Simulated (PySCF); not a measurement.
B(H)(F)(OMe) (CH4BFO), SMILES FBOC. Atoms are numbered in the order given.

```xyz
8

B     -0.5866    -0.7974     0.0000
H     -1.5648    -1.5003     0.0000
F      0.6321    -1.3508     0.0000
O     -0.7195     0.5401     0.0000
C      0.4096     1.4010     0.0000
H      1.0324     1.2406     0.8946
H      0.0421     2.4366     0.0000
H      1.0324     1.2406    -0.8946
```
Charge 0, spin multiplicity 1.

Geometry optimised at ωB97X-D3(BJ)/def2-SVP. A frequency run showed that this geometry is not a minimum. Other conformers were not sampled.

The numbers are results of B3LYP/def2-TZVPD run with PySCF, not measurements.

Mulliken values depend strongly on the basis, most of all with diffuse functions as here. ESP charges are fitted to the potential on shells at 1.4 to 2.0 van der Waals radii. Atomic charges (e):

```csv
atom,meta-Löwdin,ESP fit,Mulliken,IAO
B1,0.46,0.68,0.52,0.51
H2,-0.01,-0.17,-0.07,-0.02
F3,-0.32,-0.31,-0.32,-0.34
O4,-0.36,-0.36,-0.41,-0.40
C5,-0.11,-0.26,-0.44,-0.19
H6,0.11,0.14,0.24,0.14
H7,0.12,0.15,0.24,0.16
H8,0.11,0.14,0.24,0.14
```
